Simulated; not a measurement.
Born–Oppenheimer molecular dynamics of AlF2H3O2 (8 atoms, charge 0, multiplicity 1). It starts at the highest image of a converged band. Of that band: The profile has 2 maxima (images 4, 6) with wells between them (image 5): this band takes more than one step, which may be the mechanism or a detour left from its start path. A vibrational analysis at the climbing image gives one clearly imaginary mode, 1331i cm⁻¹: a first-order saddle point.

These are results of RKS BHLYP-D4/def2-SVP, not measurements.

```
ensemble                      : NVE (velocity Verlet)
time step                     : 0.5 fs
steps asked                   : 200
starting velocities drawn for : 100 K
seed                          : 3115
```

First frame:

```xyz
8
Properties=species:S:1:pos:R:3
Al -0.973 -0.026 -0.430
H -0.447 -1.634 -0.035
F -1.386 0.126 -2.013
F -1.917 0.621 0.745
H 0.407 -1.056 0.123
O 0.840 0.088 -0.105
O 1.283 0.856 0.981
H 2.194 1.025 0.733
```

Question: How far do the bonds stretch over the last three quarters of this one trajectory? (Pairs bonded in most of those frames.)

Answer: 
```json
{"bond": "Al1–H2", "mean (Å)": "1.560", "spread (Å)": "0.032", "shortest": "1.51", "longest": "1.63"}
{"bond": "Al1–F3", "mean (Å)": "1.658", "spread (Å)": "0.023", "shortest": "1.63", "longest": "1.70"}
{"bond": "Al1–F4", "mean (Å)": "1.665", "spread (Å)": "0.040", "shortest": "1.60", "longest": "1.72"}
{"bond": "H5–O6", "mean (Å)": "0.966", "spread (Å)": "0.031", "shortest": "0.92", "longest": "1.02"}
{"bond": "O6–O7", "mean (Å)": "1.412", "spread (Å)": "0.017", "shortest": "1.39", "longest": "1.45"}
{"bond": "O7–H8", "mean (Å)": "0.969", "spread (Å)": "0.012", "shortest": "0.95", "longest": "0.99"}
```

Mean temperature of the second half: 724 K. The conserved energy stayed within 0.17 meV per atom of its start (net change -0.021 meV per atom), so the integration is sound. The system heated up, since it started high on the potential surface and ran downhill. A run of 0.1 ps of so small a system gives no equilibrium averages. The orbitals stay closed-shell, which can raise the energy where a bond breaks towards radicals; this wasn't checked here.

The run took 6.3 min on 2 threads of Arm Neoverse V1, with other jobs on the host, peak memory 0.17 GiB.
